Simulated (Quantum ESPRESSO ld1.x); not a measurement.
Input (ld1.x (Quantum ESPRESSO 7.5)):

```
 &input
    zed=95.0,
    iswitch=1,
    rel=1,
    lsd=1,
    dft='SLA-VWN',
    config='[Ne] 3s2 3p5 3d9 4f1',
    verbosity='high',
    prefix='ld1',
    max_out_wfc=37,
    file_charge='ld1.rho',
 /
```

Command: `OMP_NUM_THREADS=1 ld1.x < ld1.in > ld1.out`

Output (excerpt):

```
     Program LD1 v.7.5 starts

     --------------------------- All-electron run ----------------------------

     scalar relativistic calculation

     atomic number is 95.00
     dft =SLA-VWN   lsd =1 sic =0 latt =0  beta=0.20 tr2=1.0E-14
     Exchange-correlation= SLA-VWN
                           (   1   2   0   0   0   0   0)
     mesh =2145 r(mesh) =  99.29777 a.u. xmin = -8.00 dx = 0.00800
     1 Ry =  13.60569312 eV, c = 137.03599908

     n l     nl                  e(Ry)          e(Ha)          e(eV)
     1 0     1S 1( 1.00)   -9582.657569425   -4791.328784713-130378.6981923
     2 0     2S 1( 1.00)   -2090.272297509   -1045.136148755 -28439.6034234
     2 1     2P 1( 3.00)   -1777.448644901    -888.724322450 -24183.4208044
     3 0     3S 1( 1.00)    -764.487626306    -382.243813153 -10401.3840398
     3 1     3P 1( 3.00)    -676.736080479    -338.368040239  -9207.4634362
     3 2     3D 1( 5.00)    -609.904446870    -304.952223435  -8298.1727385
     4 3     4F 1( 1.00)    -305.865990053    -152.932995027  -4161.5187974
     1 0     1S 2( 1.00)   -9582.271623221   -4791.135811611-130373.4471267
     2 0     2S 2( 1.00)   -2089.603484000   -1044.801742000 -28430.5037520
     2 1     2P 2( 3.00)   -1776.747152896    -888.373576448 -24173.8765195
     3 0     3S 2( 1.00)    -763.178630732    -381.589315366 -10383.5742478
     3 1     3P 2( 2.00)    -675.424667083    -337.712333542  -9189.6207480
     3 2     3D 2( 4.00)    -608.630425495    -304.315212748  -8280.8387946
     4 3     4F 2( 0.00)    -304.591205247    -152.295602623  -4144.1744666

     final scf error:  2.6E-15 reached in  18 iterations

     Etot =  -51538.366863 Ry,  -25769.183432 Ha, -701215.203603 eV
     Total magnetization:    3.00 Bohr mag.

     Ekin =   63055.399524 Ry,   31527.699762 Ha,  857912.415668 eV
     Encl = -121022.241921 Ry,  -60511.120960 Ha,-1646591.484630 eV
     Eh   =    7031.329605 Ry,    3515.664803 Ha,   95666.112856 eV
     Exc  =    -602.854072 Ry,    -301.427036 Ha,   -8202.247498 eV
```

Run on one thread of a shared host, so times are rough (Intel(R) Xeon(R) Processor @ 2.60GHz): 0.51 s of CPU time, 1.7 s wall, 18 iterations on 2145 mesh points.
